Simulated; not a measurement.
Program: an electronic-structure code.

The input (input.yaml):

```yaml
crystal:
  periodic: [false, false, false]
  atoms:
    - { symbol: C, position_ang: [1.292977, -1.332415, 0.254923] }
    - { symbol: C, position_ang: [0.422102, -0.407743, 0.662039] }
    - { symbol: F, position_ang: [-0.078501, -0.457769, 1.917445] }
    - { symbol: Si, position_ang: [-0.321267, 1.000744, -0.341432] }
    - { symbol: O, position_ang: [-0.53772, 0.534253, -1.909658] }
    - { symbol: O, position_ang: [-1.726763, 1.301812, 0.483213] }
    - { symbol: H, position_ang: [1.634859, -2.142984, 0.922559] }
    - { symbol: H, position_ang: [1.677093, -1.285034, -0.777318] }
    - { symbol: H, position_ang: [0.540648, 2.21502, -0.452201] }
    - { symbol: H, position_ang: [-1.080168, -0.263598, -2.050504] }
    - { symbol: H, position_ang: [-1.757959, 0.780715, 1.311634] }
basis:
  gaussian: { orbitals: def2-SVP }
hamiltonian:
  xc: lda
neb:
  order_check: false
  images: 4
  f_tol: 0.05
  max_iterations: 8
  initial_path: idpp
  climbing: false
  final_atoms:
    - { symbol: C, position_ang: [1.29355806, -1.33233118, 0.25482525] }
    - { symbol: C, position_ang: [0.42114726, -0.40872703, 0.66085061] }
    - { symbol: F, position_ang: [-0.08335482, -0.46143696, 1.91469412] }
    - { symbol: Si, position_ang: [-0.32110824, 1.00118423, -0.34147523] }
    - { symbol: O, position_ang: [-0.53993817, 0.53542362, -1.91010003] }
    - { symbol: O, position_ang: [-1.72481197, 1.30509708, 0.48460542] }
    - { symbol: H, position_ang: [1.68260959, -1.28181967, -0.77556434] }
    - { symbol: H, position_ang: [1.63397525, -2.14438735, 0.92174251] }
    - { symbol: H, position_ang: [0.54325326, 2.21385644, -0.45241925] }
    - { symbol: H, position_ang: [-1.0799467, -0.26478617, -2.04738161] }
    - { symbol: H, position_ang: [4.23991746, 6.78092799, 7.31092256] }
```

Launched with:

```bash
$ dft run input.yaml --threads 2 --pin off --max-ram 3072MiB --backend cpu --events-out ev --progress --plain --runs-dir out
```

Is this a sound run?

One atom of the last end point was typed 6 Å (or 6 cell lengths) along each axis away from where it belongs. The program accepted the input, but its numbers aren't properties of this system. The run ended unconverged.

```
NEB end point (image 0): max|allowed force component| = 1.324e-2 eV/Å (the criterion of neb.relax_end_points is 1.000e-2)
WARN: NEB end point (image 5): max|allowed force component| = 1.997e0 eV/Å (the criterion of neb.relax_end_points is 1.000e-2). That is over neb.f_tol: it is no minimum, so the barrier can be far off. Relax it first
NEB iter   1: max|band force component| = 3.486e0 eV/Å  barrier→ = 9.3414 eV  barrier← = 2.1735 eV  Δτ_max = 0.2000 Å  (1867 SCF iters)
NEB iter   2: max|band force component| = 1.779e0 eV/Å  barrier→ = 8.2789 eV  barrier← = 1.1110 eV  Δτ_max = 0.2000 Å  (304 SCF iters)
NEB iter   3: max|band force component| = 1.154e0 eV/Å  barrier→ = 7.7224 eV  barrier← = 0.5546 eV  Δτ_max = 0.2000 Å  (277 SCF iters)
NEB iter   4: max|band force component| = 4.043e-1 eV/Å  barrier→ = 7.3829 eV  barrier← = 0.2150 eV  Δτ_max = 0.1988 Å  (283 SCF iters)
NEB iter   5: max|band force component| = 3.050e-1 eV/Å  barrier→ = 7.2306 eV  barrier← = 0.0627 eV  Δτ_max = 0.1218 Å  (254 SCF iters)
NEB iter   6: max|band force component| = 6.778e-1 eV/Å  barrier→ = 7.1678 eV  barrier← = 0.0000 eV  Δτ_max = 0.0622 Å  (250 SCF iters)
NEB iter   7: max|band force component| = 1.046e0 eV/Å  barrier→ = 7.1678 eV  barrier← = 0.0000 eV  Δτ_max = 0.0304 Å  (237 SCF iters)
NEB iter   8: max|band force component| = 1.765e-1 eV/Å  barrier→ = 7.1678 eV  barrier← = 0.0000 eV  Δτ_max = 0.0608 Å  (233 SCF iters)
Error: NEB band did not converge after 8 iterations: max|band force component| = 1.76e-1 eV/Å (threshold 5.0e-2); raise `neb.max_iterations` in a new run, which can start from the last band evaluated (`neb.initial_path`, with `crystal.atoms` and `neb.final_atoms` set to its first and last images), …
```

Timing: the LDA/def2-SVP path search behind this (11 atoms in its input) lasted 41 s of wall time on 2 threads of Intel Xeon Platinum 8581C (Emerald Rapids), with a peak memory of 0.26 GiB. The host was shared, so the time is rough. The program was a development build.
